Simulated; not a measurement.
All-electron atom: Lu3+ in [Xe] 4f14.

Method: Dirac Kohn-Sham, PBE, spin-unpolarised, spherical densities, finite nucleus; Fermi nuclear charge, rms radius 5.37 fm; computed with a radial shooting solver on a logarithmic mesh with Libxc functionals.

Energy parts (Ry):
| part | energy |
|---|---|
| total | -29155.4148 |
| kinetic | 32488.8483 |
| electron-nucleus | -72362.9627 |
| Hartree | 11321.6087 |
| exchange-correlation | -602.9091 |

Orbitals (lengths in bohr, moments of r in powers of bohr; r(max) is where P^2 peaks):
orbital,occ.,eigenvalue (Ry),r(max),<1/r>
1s1/2,2,-4642.932,0.01213,82.18
2s1/2,2,-791.5053,0.06950,19.88
2p1/2,2,-755.6682,0.05193,19.86
2p3/2,4,-673.5343,0.05845,16.96
3s1/2,2,-180.8680,0.1960,7.291
3p1/2,2,-164.9881,0.1838,7.208
3p3/2,4,-147.4689,0.1973,6.463
3d3/2,4,-120.4750,0.1552,6.353
3d5/2,6,-116.6499,0.1589,6.173
4s1/2,2,-37.56516,0.4466,3.053
4p1/2,2,-31.09455,0.4475,2.942
4p3/2,4,-27.11057,0.4762,2.683
4d3/2,4,-16.46462,0.4759,2.461
4d5/2,6,-15.73748,0.4851,2.398
5s1/2,2,-6.43224,1.044,1.146
5p1/2,2,-4.62984,1.132,1.016
5p3/2,4,-4.10987,1.219,0.9286
4f5/2,6,-2.71935,0.4661,1.850
4f7/2,8,-2.60700,0.4715,1.819

The highest occupied level is 4f7/2 at -35.470 eV. The electron density at the nucleus is 1.111e+06 e/bohr^3. The density falls to 0.001 e/bohr^3 at r = 3.06 bohr. For comparison, the ionisation energy in NIST's Atomic Spectra Database is 45.25 eV (semi-empirical). In exact Kohn-Sham theory the highest level is minus the ionisation energy, but local and semilocal functionals leave it too shallow, through self-interaction and a potential that decays too fast; potentials with the right tail come closer.

Time and hardware: the calculation behind this took 0.11 s of wall time on one thread (processor not recorded).
